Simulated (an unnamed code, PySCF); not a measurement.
Reaction R1 → P1 + P2, each structure at its B3LYP-D3(BJ)/def2-SVP stationary point, reached from a drawn start (curvature not checked).
R1: C11H24GaNO (SMILES [CH3][Ga]([CH3])[O]N1C(C)(C)CCCC1(C)C), charge 0, multiplicity 1.
P1: C9H18NO (SMILES CC1(C)CCCC(C)(C)N1[O]), charge 0, multiplicity 2.
P2: C2H6Ga (SMILES [CH3][Ga][CH3]), charge 0, multiplicity 2.

P less R. No zero-point or thermal terms; singlets are restricted closed shells; open shells are unrestricted; no spin–orbit coupling. One arrangement of each flexible species, with no search for the lowest.

Cores are frozen in the correlated methods. In cc and def2 sets filled d and f shells under p-block atoms count as core.

Codes used: unnamed code (Gaussian basis) for Hartree–Fock, density functionals and correlated methods; PySCF for the D3/D4 terms. All values are computed, each at the level named.

```csv
level,reaction energy (kcal/mol)
HF/cc-pVDZ,33.65
HF/cc-pVTZ,32.75
PBE/def2-TZVPP,48.42
r2SCAN/def2-TZVPP,52.78
r2SCAN-D4/def2-TZVPP,55.03
B3LYP-D3(BJ)/def2-TZVPP,53.90
B3LYP-D4/def2-TZVPP,…
PBE0/def2-TZVPP,…
SCS-MP2/cc-pVDZ,…
```

Question: What belongs in the gaps?

Answer: 
- B3LYP-D4/def2-TZVPP, reaction energy (kcal/mol): 55.88
- PBE0/def2-TZVPP, reaction energy (kcal/mol): 49.88
- SCS-MP2/cc-pVDZ, reaction energy (kcal/mol): 62.83

The unnamed code is a quantum-chemistry and plane-wave program.
